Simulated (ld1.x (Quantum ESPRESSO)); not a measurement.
# Building the PAW potential for Hg (PBE, scalar-relativistic).

```json
{"Element": "mercury", "Generator": "ld1.x (Quantum ESPRESSO) 7.5", "Type": "PAW", "Functional": "PBE", "Relativity": "scalar-relativistic", "Frozen core": "[Kr] 4d10 4f14", "Valence charge": "20", "Reference configuration": "5s2 5p6 5d10 6s1 6p1", "Partial waves": "5s (bound): rcut 1.15, rcutus 1.35 bohr; 6s (bound): rcut 1.15, rcutus 1.35 bohr; 5p (bound): rcut 1.40, rcutus 1.70 bohr; 6p (bound): rcut 1.40, rcutus 1.70 bohr; 5d (bound): rcut 1.85, rcutus 2.10 bohr; 5d channel at 0.3 Ry: rcut 1.85, rcutus 2.10 bohr", "Local potential": "all-electron potential smoothed inside 1.55 bohr (lloc = -1)", "Core correction": "Bessel-smoothed model core, default radius (core density twice the valence density)", "Augmentation charge": "PSQ, radius 1.05 bohr"}
```

All-electron outer shells of the reference configuration (PBE, scalar-relativistic, ld1.x):

```tsv
shell	level (eV)	outermost node (bohr)	outermost maximum (bohr)
4d	-350.98	0.20	0.40
5s	-120.44	0.47	0.82
4f	-98.13	–	0.37
5p	-68.79	0.51	0.93
5d	-12.03	0.55	1.17
6s	-8.39	1.08	2.18
6p	-2.08	1.27	3.14
```

Problem. Does the generator finish with these settings?

Solution. No. ld1.x (Quantum ESPRESSO) 7.5 stopped with "new_paw_hamiltonian: negative rho": the spherical valence density built from the smooth waves and the augmentation charge turned negative at some radius.

The run behind this lasted 0.18 s of wall time on one thread (processor not recorded).
